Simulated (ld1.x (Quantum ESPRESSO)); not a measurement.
**What one change does to a pseudopotential (radon, TM semilocal)**

- Element: Rn (Z = 86)
- Generator: ld1.x (Quantum ESPRESSO) 7.5
- Type: norm-conserving Troullier–Martins (semilocal form)
- Functional: LDA (PZ)
- Relativity: scalar-relativistic
- Frozen core: [Xe] 4f14
- Valence charge: 18
- Reference configuration: 5d10 6s2 6p6
- Partial waves: 6s (bound): rc 1.30 bohr; 5d (bound): rc 1.35 bohr; 6p (bound): rc 1.65 bohr
- Local potential: the p channel
- Core correction: a·sin(br)/r model core inside 0.75 bohr

All-electron outer shells of the reference configuration (LDA (PZ), scalar-relativistic, ld1.x):

| shell | level (eV) | outermost node (bohr) | outermost maximum (bohr) |
| --- | --- | --- | --- |
| 5s | -201.85 | 0.42 | 0.72 |
| 5p | -127.86 | 0.45 | 0.81 |
| 5d | -46.39 | 0.48 | 0.94 |
| 6s | -22.17 | 0.90 | 1.64 |
| 6p | -7.90 | 1.04 | 2.06 |

Change: wave 6p (bound): rc 1.65 bohr becomes 6p (bound): rc 1.82 bohr.

Cutoffs: the cutoffs (Ry, on a coarse ladder) from which the occupation-weighted sum of valence levels, in a spherical-Bessel basis at the reference potential, stays within 10 and 1 mRy of its value at 400 Ry; they do not see the model core or the augmentation charge, which bear on the density cutoff. Errors are all-electron minus pseudo energies relative to the spin-unpolarised reference configuration.

Problem. What does the change do?

Solution. The potential gets neither clearly harder nor softer (120 Ry and 230 Ry → 120 Ry and 230 Ry); the s channel sets the loose cutoff, while the largest relative change is in p, which becomes softer; of the 9 tests that both files solve, the error grows in 3 and shrinks in 6 by more than 15 % and 0.3 meV (median size 12.5 → 4.1 meV); neither file shows a bound ghost. A semilocal file is local in each channel, so a ghost entry of none says nothing of the separable form that plane-wave codes build from it.

| quantity | base | changed |
| --- | --- | --- |
| cutoff, loose | 120 Ry | 120 Ry |
| cutoff, tight | 230 Ry | 230 Ry |
| loose cutoff by channel (10 mRy a level) | s 55 Ry, d 55 Ry, p 35 Ry | s 55 Ry, d 55 Ry, p 15 Ry |
| bound ghosts | none | none |
| error for 5d10 6s2 6p5, meV [ΔE 11.95 eV] | +0.1 | -2.5 |
| error for 5d10 6s2 6p4, meV [ΔE 32.56 eV] | +13 | +0.7 |
| error for 5d10 6s2 6p3, meV [ΔE 62.56 eV] | +42 | +13 |
| error for 5d9 6s2 6p6, meV [ΔE 53.41 eV] | +172 | +21 |
| error for 5d10 6s2 6p2, meV [ΔE 102.51 eV] | +85 | +34 |
| error for 5d10 6s1 6p6, meV [ΔE 27.03 eV] | +13 | -4.1 |
| error for 5d10 6s2 6p5.5, meV [ΔE 4.94 eV] | -1.2 | -1.8 |
| error for 5d10 6s2 6p5 (spin-polarised), meV [ΔE 11.82 eV] | +0.3 | -1.2 |
| error for 5d10 6s2 6p4 (spin-polarised), meV [ΔE 31.99 eV] | +11 | +6.1 |

Time and hardware: two timed runs behind this took 2.1 s of wall time each, on one thread (processor not recorded).
